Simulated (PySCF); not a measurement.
Job file and geometry (Å, from GFN2-xTB) of an NMR shielding run on `NC[C@H]1CC[Si]1(N)N`, C₄H₁₃N₃Si, PySCF 2.14.0, density-fitted response routines, GIAO PBE0/pcSseg-1 NMR shielding, non-relativistic, gas phase; density fitting, a coarse starting grid and PySCF grid level 2 are the driver's defaults:

```
$ OMP_NUM_THREADS=1 python probes_run.py task.json out

{"job": {"kind": "nmr", "xc": "PBE0", "basis": "pcSseg-1"}, "charge": 0, "multiplicity": 1}
N      2.193620    -1.484759     0.260691
C      1.870661    -0.201301    -0.338372
C      0.729353     0.549936     0.348804
C      0.251332     1.793054    -0.433404
C     -1.151448     1.332335    -0.884078
Si    -1.000501    -0.250941     0.196270
N     -1.074204    -1.829298    -0.499297
N     -1.846607    -0.411017     1.691292
H      1.362641    -2.068970     0.257533
H      2.451444    -1.345438     1.233210
H      2.782186     0.407516    -0.325406
H      1.608118    -0.384135    -1.384746
H      1.052905     0.803852     1.361299
H      0.908408     2.033024    -1.269157
H      0.193058     2.669713     0.210950
H     -1.197760     1.164004    -1.958813
H     -1.933120     2.050633    -0.643703
H     -1.929569    -2.351129    -0.412753
H     -0.670727    -1.969935    -1.410422
H     -2.741062    -0.871220     1.688287
H     -1.867649     0.381018     2.311344
```

Q: What does the program print?

A: 
```
coarse grid: 17216 points
cycle   1  E = -613.3335115283  dE =  8.987e-01  |g| = 7.036e-01  |ddm| = 4.085e+00
cycle   2  E = -613.2906962313  dE =  4.282e-02  |g| = 8.418e-01  |ddm| = 1.276e+00
cycle   3  E = -613.4478969498  dE = -1.572e-01  |g| = 4.844e-02  |ddm| = 7.136e-01
cycle   4  E = -613.4482541784  dE = -3.572e-04  |g| = 2.615e-02  |ddm| = 6.728e-02
cycle   5  E = -613.4484068896  dE = -1.527e-04  |g| = 7.217e-03  |ddm| = 2.828e-02
cycle   6  E = -613.4484187567  dE = -1.187e-05  |g| = 1.247e-03  |ddm| = 7.557e-03
cycle   7  E = -613.4484191143  dE = -3.576e-07  |g| = 3.594e-04  |ddm| = 1.660e-03
final grid: 159576 points
cycle   8  E = -613.4877810375  dE = -4.651e-05  |g| = 1.070e-02  |ddm| = 3.391e-02
cycle   9  E = -613.4877694845  dE =  1.155e-05  |g| = 1.305e-02  |ddm| = 1.925e-02
cycle  10  E = -613.4878075474  dE = -3.806e-05  |g| = 5.436e-04  |ddm| = 1.014e-02
cycle  11  E = -613.4878075954  dE = -4.802e-08  |g| = 2.770e-04  |ddm| = 7.282e-04
cycle  12  E = -613.4878076123  dE = -1.694e-08  |g| = 6.468e-05  |ddm| = 2.813e-04
cycle  13  E = -613.4878076132  dE = -9.341e-10  |g| = 1.717e-05  |ddm| = 8.592e-05
converged SCF energy = -613.4878076132

GIAO shielding tensors (ppm)
atom      isotropic    diamagn.    paramagn.     s11        s22        s33       span
  0 N      217.591     318.674    -101.083    195.063    216.681    241.029     45.967
  1 C      136.624     244.501    -107.878    102.281    136.446    171.144     68.862
  2 C      133.807     256.741    -122.935     89.643    143.782    167.995     78.352
  3 C      169.635     251.967     -82.332    159.840    167.700    181.365     21.525
  4 C      158.550     258.800    -100.250    117.536    174.105    184.008     66.472
  5 Si     351.370     879.917    -528.547    295.839    352.595    405.678    109.839
  6 N      245.738     318.182     -72.444    214.190    257.583    265.440     51.250
  7 N      244.584     317.088     -72.504    212.248    257.247    264.258     52.011
  8 H       30.063      33.071      -3.008     22.067     29.993     38.129     16.062
  9 H       31.248      32.450      -1.202     25.837     28.271     39.638     13.801
 10 H       28.614      30.325      -1.710     23.147     28.618     34.078     10.931
 11 H       29.033      32.083      -3.050     25.669     29.584     31.847      6.177
 12 H       29.760      35.536      -5.776     27.176     29.105     32.999      5.824
 13 H       30.573      32.697      -2.123     26.577     29.002     36.141      9.564
 14 H       30.144      32.675      -2.531     25.741     28.078     36.614     10.873
 15 H       30.014      32.762      -2.748     26.424     28.046     35.572      9.148
 16 H       30.201      31.956      -1.756     25.935     28.171     36.496     10.561
 17 H       31.237      30.402       0.835     23.787     27.636     42.290     18.503
 18 H       31.218      32.483      -1.265     24.043     28.053     41.559     17.515
 19 H       31.319      30.073       1.246     23.929     27.642     42.385     18.456
 20 H       31.245      31.825      -0.581     23.866     27.686     42.183     18.317
```

Q: Turn these shieldings into chemical shifts. References, each an isolated molecule treated in the same way: 15N (σref 267.73) against NH3; 13C (σref 186.93), 29Si (σref 349.16), 1H (σref 31.72) against TMS.

A: Averaging equivalent atoms: N 0: 50.1; N 7: 23.1; N 6: 22.0; C 2: 53.1; C 1: 50.3; C 4: 28.4; C 3: 17.3; Si 5: -2.2; H 10: 3.10; H 11: 2.68; H 12: 1.96; H 15: 1.70; H 14: 1.57; H 16: 1.52; H 13: 1.14; H 8/9: 1.06; H 17/18: 0.49; H 19/20: 0.44 ppm. Experimental scales use liquid or dissolved standards, which lie at an offset from isolated NH3 (liquid NH3: subtract about 20 ppm).

Size and cost of the density-fitted run: 208 basis functions, 74 s wall time on 1 thread of an Arm Neoverse N1, shared host; peak memory 1 GiB.
